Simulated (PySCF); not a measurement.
Indirect couplings

Bonds: Cu1-As2, Cu1-C15, As2-C3, As2-C4, As2-C5. C3 carries H6, H7, H8; C4 carries H9, H10, H11; C5 carries H12, H13, H14; C15 carries H16, H17, H18.

Indirect spin–spin couplings were computed at PBE/pcJ-1 (pcSseg-1 on As, pcSseg-1 on Cu) (without the spin–dipole term) (PySCF 2.14) on a PBE0-D3(BJ)/def2-SVP structure, for the isolated molecule, without vibrational or relativistic corrections. Couplings are averaged over pairs made equivalent by symmetry, fast rotation or ring inversion, so a value needn't be that of the named pair in this geometry, while other rotamers aren't included; one pair stands for each set, and the list holds those of at least 0.8 Hz over up to four bonds.

Isotopes: 13C, 1H.

```
    pair  bonds  J (Hz)
  C3, H6      1   129.3
C15, H16      1       ?
  H6, H7      2   -11.2
H16, H17      2       ?
  C3, H9      3     3.5
```

Problem. Estimate the withheld couplings, with signs.

Solution. 
- 1J(C15,H16) = 116.6 Hz (bond length 1.105 Å)
- 2J(H16,H17) = -11.4 Hz

Relativistic effects of the heavier atoms present are left out.

The PySCF run behind this (18 atoms in its input) took 2.2 min (wall time) on one thread of Arm Neoverse V1, with a peak memory of 1.3 GiB. The host was shared with other jobs, which can slow a run.
